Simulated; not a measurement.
Species: Tb. Configuration: [Xe] 4f9 6s2. Method: scalar-relativistic Kohn-Sham, PBE, spin-polarised, spherical densities, point nucleus; open shells are filled with parallel spins first (spin-orbit coupling, left out, can overturn this in heavy ions); computed with a radial shooting solver on a logarithmic mesh with Libxc functionals.

Local quantities along the radius. ELF = 1/(1 + alpha^2) is the electron localisation function; alpha = (tau - tau_W)/tau_unif compares the Pauli kinetic energy density with that of the uniform gas (summed over spins); s = |grad rho|/(2 (3 pi^2)^(1/3) rho^(4/3)) is the reduced gradient; 4 pi r^2 rho is in e/bohr. tau is taken from the large components.

r (bohr),ELF,alpha,s,4 pi r^2 rho
0.001061,0.999,0.02388,0.8246,4.857
0.001473,0.999,0.02505,0.7093,8.197
0.002029,0.999,0.02734,0.6323,13.39
0.002794,0.999,0.03140,0.5834,21.27
0.003848,0.999,0.03851,0.5581,32.54
0.005342,0.997,0.05183,0.5547,47.69
0.007356,0.994,0.07738,0.5737,64.49
0.01013,0.983,0.1328,0.6159,79.38
0.01406,0.930,0.2735,0.6797,86.85
0.01937,0.717,0.6284,0.7247,83.65
0.02667,0.385,1.265,0.6269,77.10
0.03673,0.368,1.312,0.3649,82.91
0.05099,0.644,0.7435,0.2876,105.2
0.07021,0.737,0.5978,0.4075,115.2
0.09669,0.477,1.048,0.4901,96.16
0.1342,0.381,1.274,0.2597,88.83
0.1848,0.703,0.6499,0.2817,102.6
0.2546,0.619,0.7847,0.5514,75.05
0.3506,0.231,1.823,0.3583,43.97
0.4866,0.670,0.7018,0.2201,52.18
0.6702,0.642,0.7470,0.5014,39.37
0.9229,0.337,1.404,0.5994,18.69
1.281,0.504,0.9919,0.5294,11.21
1.764,0.550,0.9043,0.8585,5.715
2.43,0.174,2.176,1.273,1.863
3.346,0.188,2.075,0.9529,0.8147
4.645,0.849,0.4209,1.290,0.4661
6.397,0.954,0.2208,2.687,0.1441
8.809,0.693,0.6656,6.913,0.01846
12.23,0.006,13.27,26.19,0.0006854

On this mesh the ELF has minima near r = 0.031, 0.11, 0.35, 0.92, 2.9 bohr, which separate the shells, and maxima near 0.070 (0.74), 0.22 (0.74), 0.57 (0.72), 1.5 (0.59), 6.4 (0.95).

Self-consistent cycle (total energy in hartree, residual of the potential): 1: -11708.07712, 3e+00; 2: -11708.83613, 2e+00; 3: -11709.08816, 6e-01; 4: -11707.02119, 2e+00; 5: -11663.17559, 1e+01; 6: -11707.06114, 2e+00; 7: -11709.09978, 1e-01; 8: -11709.07993, 4e-01; 9: -11709.05734, 5e-01; 10: -11709.09749, 2e-01; 11: -11709.10043, 2e-01; 12: -11709.10170, 1e-01; 13: -11709.10298, 1e-01; 14: -11709.10492, 6e-02; 15: -11709.10567, 1e-02; 16: -11709.10570, 7e-04; 17: -11709.10570, 2e-04; 18: -11709.10570, 5e-06; 19: -11709.10570, 9e-06; 20: -11709.10570, 5e-06; 21: -11709.10570, 1e-06; 22: -11709.10570, 1e-07; 23: -11709.10570, 4e-09.

Timing: the run behind this needed 0.67 s (wall time) on one thread of Arm Neoverse N1. The host was shared with other jobs, which can slow a run.
